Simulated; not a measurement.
`[SiH3][O][AlH][Br]` + `[SiH3][O][GeH3]` → `[SiH3][O][AlH][O][SiH3]` + `[GeH3][Br]` at 298.15 K and 1 bar (redistribution).

Program: an electronic-structure code. Geometries: PBE0-D4/def2-TZVP. ΔE: electronic, gas phase. CBS: MP2 limit from def2 TZ/QZ plus the TZ coupled-cluster correction, frozen cores. For Br, Ge outer-core shells are correlated without core-valence functions, which leaves a few kJ/mol of doubt a bond. Scalar relativity is left out up to krypton. Each species was taken in one conformer, which may not be the lowest.

| species | CCSD(T)/CBS energy (Eh) | H − E (kJ/mol) | S (J/(mol·K)) |
| --- | --- | --- | --- |
| `[SiH3][O][AlH][Br]` | -3182.15432 | 120.6 | 380.8 |
| `[SiH3][O][GeH3]` | -2444.01593 | 157.4 | 344.8 |
| `[SiH3][O][AlH][O][SiH3]` | -974.92468 | 202.7 | 441.3 |
| `[GeH3][Br]` | -4651.26096 | 75.7 | 275.6 |

H − E and S are ideal-gas, rigid-rotor, harmonic terms from PBE0-D4/def2-TZVP, for one conformer and one mirror image of each species. 1 Eh = 2625.50 kJ/mol, R = 8.31446 J/(mol·K).

By hand: ΔE, ΔH, ΔS and ΔG.

ΔE = (-974.92468) + (-4651.26096) − (-3182.15432) − (-2444.01593) = -0.01539 Eh = -40.4 kJ/mol. Δ(H − E) = 202.7 + 75.7 − 120.6 − 157.4 = 0.4, so ΔH = -40.0 kJ/mol. ΔS = 441.3 + 275.6 − 380.8 − 344.8 = -8.7 J/(mol·K). ΔG = -40.0 − 298.15 × (-8.7)/1000 = -37.4 kJ/mol.

By hand: the equilibrium constant, and the temperature at which ΔG would vanish if ΔH and ΔS stayed fixed.

log₁₀ K = −ΔG/(RT ln 10) = 6.6. ΔG = 0 at ΔH/ΔS = 4598 K, far beyond where these terms or the molecules hold.

The number of gas molecules stays the same, so ΔS is small and ΔH decides. A doubt of 5 kJ/mol in ΔE shifts log₁₀ K by 0.9 here. Other conformers and mirror images would add mixing entropy, several J/(mol·K) or more a flexible species. Modes under 60 cm⁻¹, often nearly free rotors, make the harmonic entropy too high. These are equilibria of isolated gas molecules and say nothing of rates. Largest T1 diagnostic: 0.012 (customary marks: 0.02 for closed shells, 0.045 for open ones).

Wall-clock times of runs on species here (5 to 12 atoms): PBE0-D4/def2-TZVP relaxation (4 runs), 4.6 s to 3 min each; PBE0-D4/def2-TZVP vibrational analysis (4 runs), 21 s to 3 min each. They ran on 2 to 4 threads of Arm Neoverse V2 (where recorded). Some hosts were shared, and the program was a development build.
